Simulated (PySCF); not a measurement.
Ga2(mu-F)2(F)4 (F6Ga2), SMILES [F][Ga]([F])[F].[F][Ga]([F])[F] (of the two monomers; the molecule is their bridged dimer), neutral, multiplicity 1.

Geometry optimised at B3LYP-D3(BJ)/def2-SVP. The isomer is the one that the SMILES or the coordinates give; other isomers of the formula were not compared.

Method: B3LYP-D3(BJ)/def2-SVP (PySCF).

Frequencies are harmonic and unscaled.

| mode | ν (cm⁻¹) | IR (km/mol) | moving atoms (share of kinetic energy) |
|---|---|---|---|
| 1 | 46 | 1.4 | F 100 % |
| 2 | 79 | 0.0 | F 100 % |
| 3 | 120 | 0.0 | F 65 %, Ga 35 % |
| 4 | 139 | 0.0 | F 91 %, Ga 9 % |
| 5 | 166 | 0.0 | F 100 % |
| 6 | 166 | 0.0 | Ga 54 %, F 46 % |
| 7 | 169 | 50.2 | F 81 %, Ga 19 % |
| 8 | 172 | 79.7 | F 81 %, Ga 19 % |
| 9 | 256 | 41.8 | F 86 %, Ga 14 % |
| 10 | 263 | 0.0 | Ga 70 %, F 30 % |
| 11 | 404 | 0.0 | F 95 % |
| 12 | 462 | 107.7 | F 74 %, Ga 26 % |
| 13 | 499 | 204.8 | F 83 %, Ga 17 % |
| 14 | 526 | 0.0 | F 93 % |
| 15 | 694 | 81.4 | F 91 %, Ga 9 % |
| 16 | 708 | 0.0 | F 87 %, Ga 13 % |
| 17 | 782 | 0.0 | F 70 %, Ga 30 % |
| 18 | 787 | 144.3 | F 69 %, Ga 31 % |
